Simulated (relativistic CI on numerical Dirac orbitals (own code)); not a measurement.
**What each ingredient does to the levels of Rf²¹⁺**

Base calculation: Dirac-Coulomb-Breit CI, orbitals from a KLI potential per configuration, model QED, unscaled Slater integrals.

Configuration list (outside the closed core [Xe] 4f14): 5d10 5f3 6s2, 5d10 5f4 6s, 5d10 5f3 6s 6p, 5d10 5f2 6s2 6p, 5d10 5f2 6s 6p2, 5d10 5f3 6s 6d, 5d10 5f2 6s2 5g, 5d9 5f4 6s2, 5d10 5f2 6s2 6d, 5d10 5f 6s2 6p 6d, 5d10 5f4 6d, 5d10 5f3 6s 6f, 5d10 5f 6s2 5g 6p, 5d10 5f2 6s2 7s, 5d10 5f2 6s2 6f, 5d10 5f3 6s 7s, 5d10 5f2 6s2 7p, 5d10 5f 6s2 6p 6g, 5d10 5f 6s2 6d 6f, 5d10 5f2 6s2 8s, 5d10 5f2 6s2 7f, 5d10 5f2 6s2 9s, 5d10 5f 6s2 6p2, 5d10 5f 6s 6p3, 5d10 6s2 6p3, 5d10 5f 6s 6p2 6d, 5d10 6s2 5g 6p2, 5d10 5f 6s2 6d2, 5d10 5f 6s 6p 6d2, 5d10 6s2 6p 6d2, 5d10 5f 6s 6d3, 5d10 6s2 5g 6d2. Double excitations out of closed p, d and f shells are left out; levels of such configurations are missing from the list, as are those of other unlisted configurations, and high levels can miss mixing partners.

Variants: (1) P86 correlation estimate; (2) configuration mixing switched off. Shifts of the energy above 5d10 5f3 6s2 4I°_9/2, in cm⁻¹, for the lowest level and the first level of each name with at least 55 % of one term (blank where a level changes its place among those of its configuration and J or its character, or is not in the variant):

| Level | Base | Δ(1) | Δ(2) |
| --- | --- | --- | --- |
| 5d10 5f3 6s2 4I°_9/2 | 0.0 | 0.0 | 0.0 |
| 5d10 5f3 6s2 4I°_11/2 | 29023.2 | -5.8 | -215.7 |
| 5d10 5f3 6s2 4I°_13/2 | 47076.2 | -1.8 | -7.9 |
| 5d10 5f3 6s2 4F°_5/2 | 50469.9 | +14.4 | +709.6 |
| 5d10 5f3 6s2 4G°_7/2 | 61059.9 | +2.3 | +529.0 |
| 5d10 5f3 6s2 2K°_13/2 | 72331.1 | +8.4 | +344.4 |
| 5d10 5f3 6s2 2D°_5/2 | 95177.5 | +22.1 | +1084.2 |
| 5d10 5f3 6s2 2H°_9/2 | 100046.5 | +11.0 | +684.2 |
| 5d10 5f3 6s2 4D°_7/2 | 102345.1 | +23.5 | +1436.3 |
| 5d10 5f3 6s2 2I°_13/2 | 105454.2 | +28.3 | +1136.3 |
| 5d10 5f3 6s2 2L°_17/2 | 109851.6 | -7.0 | +213.3 |
| 5d10 5f4 6s 6I_7/2 | 115576.0 | -4405.4 | -317.5 |
| 5d10 5f4 6s 6I_9/2 | 126075.3 | -4404.8 | -265.0 |
| 5d10 5f3 6s2 2F°_7/2 | 133905.3 | +89.1 |  |
| 5d10 5f4 6s 6I_11/2 | 142759.4 | -4414.1 | -581.4 |
| 5d10 5f4 6s 6F_1/2 | 152968.7 | -4375.0 | +678.1 |
| 5d10 5f2 6s2 6p 4I°_9/2 | 153366.5 | +5937.1 | -683.0 |
| 5d10 5f4 6s 6I_13/2 | 154713.9 | -4412.9 | -515.6 |
| 5d10 5f2 6s2 6p 4G°_5/2 | 170944.8 | +5850.5 | -238.5 |

At this charge transitions that keep the count of f electrons are usually good to a few per cent. Terms inside the open d or f shell come out 10 to 20 % too wide with unscaled integrals. Levels that differ in their count of f electrons can be misplaced by several ten thousand cm⁻¹, since the correlation energy of f electrons is missing or only estimated; rates across such gaps can be off by orders of magnitude.

Ionisation energy from one configuration of each of the two ions, the ground ones as tabulated or assumed: base 474.407 eV; P86 correlation estimate 476.367 eV.

LS names give the leading component of a level, which can be under half, so a name can repeat, a term be missing and a line seem to break the LS rules.

Run times: 3 timed runs behind this needed 10 to 11 s of wall time each, on one thread of Arm Neoverse V1. The hosts were shared, so the times are rough.
